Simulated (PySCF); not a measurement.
The PySCF input:
```python
from pyscf import gto, scf, mcscf
import numpy

mol = gto.M(
    atom='''
C    -1.28437576    0.09341332    0.00772869
C    -0.00051858   -0.00857482    0.00826663
C     1.28489434   -0.08483850   -0.01599533
''',
    basis='6-31g',
    verbose=4,
)

mf = scf.RHF(mol)
mf.kernel()
mc = mcscf.CASSCF(mf, 3, 2)
mc.kernel()
occ = numpy.linalg.eigvalsh(mc.fcisolver.make_rdm1(mc.ci, mc.ncas, mc.nelecas))[::-1]
ss = mc.fcisolver.spin_square(mc.ci, mc.ncas, mc.nelecas)[0]
print('natural occupations', occ.round(4), ' <S^2>', round(ss, 4))
```

Task: Predict the dipole moment of the RHF/6-31G reference (PySCF).

Result: 0.00 D

Task: Predict the HOMO-LUMO gap of the RHF/6-31G reference.

Result: 12.62 eV

Task: Give the HOMO energy of the RHF/6-31G reference.

Result: -12.68 eV

Task: Estimate the total energy that CASSCF(2,3)/6-31G returns for this input.

Result: -113.3344 Eh. The two active electrons come from only one of the two degenerate π HOMOs of near-linear C3, so this active space treats the two π systems unequally and breaks the axial symmetry.
